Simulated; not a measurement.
Compare A (`C=C1[NH][AlH][CH2]O1`) with its isomer B (`[CH3][Al]([CH3])[N]=C=O`).

Isolated molecules relaxed with PBE0-D4/def2-TZVP; ΔE leaves out vibrations. CCSD(T)/CBS is the MP2 limit (def2-TZVPP, def2-QZVPP) plus CCSD(T) − MP2 in def2-TZVPP, frozen cores. DFT in def2-TZVPP. B3LYP here is the variant with VWN-RPA as its local correlation; programs differ in this. One conformer a species, not always the lowest.

(1) Which is lower in electronic energy at CCSD(T)/CBS, and by how much? (Estimate.)

(2) Give E(B) − E(A) in kcal/mol with B2PLYP, MP2/def2-TZVPP, B3LYP-D4, HF/def2-TZVPP, B3LYP, CCSD(T)/def2-SVP, PBE-D4. (Best estimate.)

(3) Does the order hold for the free energy at 298.15 K (harmonic terms from PBE0-D4)? (Estimate.)

Largest T1 diagnostic: 0.014.

## Answers

(1) The program gave: B, by 57.1 kcal/mol.

(2) The calculation gave: B2PLYP -62.0, MP2/def2-TZVPP -61.9, B3LYP-D4 -59.2, HF/def2-TZVPP -64.2, B3LYP -61.4, CCSD(T)/def2-SVP -59.7, PBE-D4 -56.7. None reverses the order clearly.

(3) Computed: Yes: G(B) − G(A) = -62.7 kcal/mol, for one conformer each. Modes under 60 cm⁻¹, often nearly free rotors, make the harmonic entropy too high.

At CCSD(T), def2-SVP lies −2.6 kcal/mol from the extrapolated value and def2-TZVPP −1.3 kcal/mol. Leaving LDA and LC-ωPBE aside and taking each functional with its dispersion term where it has one, the values, not all of them listed here, spread over 6.4 kcal/mol, from B2PLYP to HSE06-D4. LDA lies +12.7 kcal/mol from PBE without D4.

Wall-clock times of runs on species here (12 atoms): PBE-D4/def2-TZVPP single point (2 runs), 2.5 to 3.5 s each; LC-wPBE/def2-TZVPP single point, 3.5 s; MP2/def2-QZVPP single point (2 runs), 22 to 33 s each; CCSD(T)/def2-TZVPP single point (2 runs), 3.3 to 4.9 min each. They ran on 4 threads of Arm Neoverse V2 (where recorded). Some hosts were shared, and the program was a development build.
